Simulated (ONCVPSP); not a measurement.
## What one change does to a pseudopotential (thorium (Th), ONCV)

thorium, optimised norm-conserving Vanderbilt (ONCV), made with ONCVPSP 4.0.1 (PBE, scalar-relativistic). Core [Xe] 4f14 5d10, reference 6s2 6p6 6d2 7s1.75 7p0.25. Waves: 6s+7s: rc 2.25 bohr, ncon 3, nbas 6, qcut 5.7 1/bohr, 2 projectors; 6p+7p: rc 3.35 bohr, ncon 5, nbas 9, qcut 3.2 1/bohr, 3 projectors, debl 0.4 Ha; 6d: rc 3.40 bohr, ncon 4, nbas 9, qcut 4.5 1/bohr, 3 projectors, debl 0.9 Ha; f scattering state at 0.11 Ha: rc 3.40 bohr, ncon 5, nbas 9, qcut 3.7 1/bohr, 2 projectors, debl 2.2 Ha. Local part: polynomial inside 2.15 bohr (lpopt 5, dvloc0 0 Ha). Core correction: Teter function, fcfact 3.5, rcfact 1.75.

In the f channel the program set the typed energies aside and used -0.152, 2.048 Ha.

All-electron outer shells of the reference configuration (PBE, scalar-relativistic, ld1.x):

```csv
shell,level (eV),outermost node (bohr),outermost maximum (bohr)
5d,-91.24,0.44,0.83
6s,-46.23,0.81,1.42
6p,-23.67,0.93,1.67
7s,-4.63,1.82,3.49
6d,-3.36,1.12,2.43
7p,-1.42,2.27,4.89
```

Change: functional PBEsol. In the f channel the program set the typed energies aside and used -0.153, 2.047 Ha.

Cutoffs: the cutoffs (Ha) at which the residual kinetic energy of the hardest occupied pseudo-wave falls to 1 and 0.1 mHa per electron; they do not see the model core or the augmentation charge, which bear on the density cutoff. Errors are all-electron minus pseudo energies relative to the spin-unpolarised reference configuration.

**Question.** Predict the effect on cutoff, ghosts and configuration errors.

**Answer.** The potential gets neither clearly harder nor softer (11 Ha and 13 Ha → 11 Ha and 13 Ha); of the 4 tests that both files solve, the error grows in 0 and shrinks in 3 by more than 15 % and 0.3 meV (median size 4.6 → 2.0 meV); neither file shows a bound ghost.

```csv
quantity,base,changed
"cutoff, loose",11 Ha,11 Ha
"cutoff, tight",13 Ha,13 Ha
loose cutoff by channel,"s 11 Ha, p 4.2 Ha, d 4.6 Ha","s 11 Ha, p 4.2 Ha, d 4.6 Ha"
bound ghosts,none,none
GHOST(+) flags under 300 eV,s at 120.8 eV,s at 122.1 eV
"error for 6s2 6p6 6d2 7s2 7p0, meV [ΔE -0.80 → -0.81 eV]",-0.1,+0.1
"error for 6s2 6p6 6d2 7s1 7p0, meV [ΔE 6.09 → 6.12 eV]",-6.5,-3.1
"error for 6s2 6p6 6d2 7s0 7p0, meV [ΔE 18.27 → 18.32 eV]",-47,-19
"error for 6s2 6p6 6d2 7s1 7p1, meV [ΔE 2.46 → 2.49 eV]",-2.7,-1.0
s: phases at 2.29 bohr within 0.05 rad from the reference energy up to (Ha; the scan ends near 5),4.2,4.2
p: phases at 3.39 bohr within 0.05 rad from the reference energy up to (Ha; the scan ends near 5),2.8,2.7
d: phases at 3.45 bohr within 0.05 rad from the reference energy up to (Ha; the scan ends near 5),3.6,3.6
f: phases at 3.45 bohr within 0.05 rad from the reference energy up to (Ha; the scan ends near 5),0.1,0.1
"rms error of d²Exc/dni dnj with the model core, mHa",2.05,1.75
```

Base: The cutoffs count occupied waves only; projector 2 of the f channel, the hardest unoccupied one, needs 37 Ha at the loose tolerance. Changed file: The cutoffs count occupied waves only; projector 2 of the f channel, the hardest unoccupied one, needs 37 Ha at the loose tolerance.

Time and hardware: the ONCVPSP run behind this needed 8.9 s on one thread (processor not recorded).
